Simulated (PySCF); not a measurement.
Compound: trans-Ru(CN)2(CO)4, C₆N₂O₄Ru (singlet state).
Bonds: Ru1–C2, Ru1–C4, Ru1–C6, Ru1–C8, Ru1–C10, Ru1–C12, C2–N3, C4–N5, C6–O7, C8–O9, C10–O11, C12–O13.

The calculation used PySCF 2.14.0, PBE0-D3(BJ)/def2-SVP geometry optimisation, gas phase, def2 core potentials past Kr.

Question: How far are the bound atoms from Ru1?

Answer: 6 atoms: C10 1.959 Å, C6 1.960 Å, C8 1.960 Å, C12 1.961 Å, C2 2.055 Å, C4 2.055 Å. The nearest atom not counted as bound is O11, at 3.09 Å (others tie with it).

Question: List the angles at Ru1.

Answer: 
```tsv
angle	degrees	distance of the outer atoms (Å)
C10–Ru1–C12	179.9	3.92
C2–Ru1–C4	179.9	4.11
C6–Ru1–C8	179.9	3.92
C2–Ru1–C10	90.1	2.84
C8–Ru1–C12	90.1	2.77
C2–Ru1–C6	90.1	2.84
C2–Ru1–C8	90.1	2.84
C4–Ru1–C12	90.0	2.84
C4–Ru1–C10	90.0	2.84
C8–Ru1–C10	90.0	2.77
C4–Ru1–C6	90.0	2.84
C6–Ru1–C12	90.0	2.77
C6–Ru1–C10	90.0	2.77
C4–Ru1–C8	89.9	2.84
C2–Ru1–C12	89.9	2.84
```

Question: What is the shape at Ru1?

Answer: Octahedral: the three widest angles are 179.9°, 179.9° and 179.9°, the others run from 89.9° to 90.1°. The Ru–C distances aren't all alike: 1.959 to 2.055 Å.

Question: What are the other bond lengths?

Answer: C2–N3, C4–N5 1.162 Å; C6–O7 and 3 like bonds 1.129 Å.

Question: Give some angles away from the centre.

Answer: Ru1–C2–N3 179.9°, Ru1–C6–O7 180.0°.

Point group: D4h (every atom within 0.08 Å of its image). Charge 0, singlet. PBE0-D3(BJ)/def2-SVP frequencies: not computed here.

The PBE0-D3(BJ)/def2-SVP geometry optimisation behind this (13 atoms in its input) took 5 min of wall time on one thread of Arm Neoverse V2, with a peak memory of 0.95 GiB. The host was shared with other jobs, which can slow a run.
